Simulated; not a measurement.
Reactions of CHCl$_{2}$F$_{3}$OSi, SMILES `FC(F)(F)O[SiH](Cl)Cl`.

Gas-phase electronic energies from the program, PBE0-D4/def2-TZVP geometries. CBS: MP2 limit from def2 TZ/QZ plus the TZ coupled-cluster correction, frozen cores. This one scheme is used for every species. One conformer a species, not always the lowest.

| reaction | HF/CBS(def2) (kcal/mol) | CCSD(T)/CBS(def2) (kcal/mol) |
| --- | --- | --- |
| `FC(F)(F)O[SiH](Cl)Cl` + H₂ → `Cl[SiH2]Cl` + `OC(F)(F)F` | 13.8 | 17.6 |
| `FC(F)(F)O[SiH](Cl)Cl` + H–F → `FC(F)(F)F` + `O[SiH](Cl)Cl` | -6.1 | -1.9 |
| `FC(F)(F)O[SiH](Cl)Cl` + H₂S → `FC(F)(F)S` + `O[SiH](Cl)Cl` | 9.5 | 4.5 |
| `FC(F)(F)O[SiH](Cl)Cl` + `C=C[SiH2]S` → `C=C[SiH2]S[SiH](Cl)Cl` + `OC(F)(F)F` | 11.9 | 4.6 |
| `FC(F)(F)O[SiH](Cl)Cl` + `C[SiH](O)O` → `O[SiH](O)C[SiH](Cl)Cl` + `OC(F)(F)F` | 20.6 | 15.3 |
| `FC(F)(F)O[SiH](Cl)Cl` + `N[SiH](O)O` → `O[SiH](O)N[SiH](Cl)Cl` + `OC(F)(F)F` | 4.9 | 3.4 |
| `FC(F)(F)O[SiH](Cl)Cl` + `C=C[SiH2]N` → `C=C[SiH2]N[SiH](Cl)Cl` + `OC(F)(F)F` | 5.7 | 2.2 |
| `FC(F)(F)O[SiH](Cl)Cl` + NH₃ → `N[SiH](Cl)Cl` + `OC(F)(F)F` | 5.8 | 6.2 |

Largest T1 diagnostic: 0.012, for `FC(F)(F)S`.

Wall-clock times of runs on species here: PBE0-D4/def2-TZVP vibrational analysis (13 runs), 0.15 s to 5.3 min each. They ran on 2 threads of AMD EPYC 7R13 or Arm Neoverse V1 (where recorded). Some shared hosts; development build.
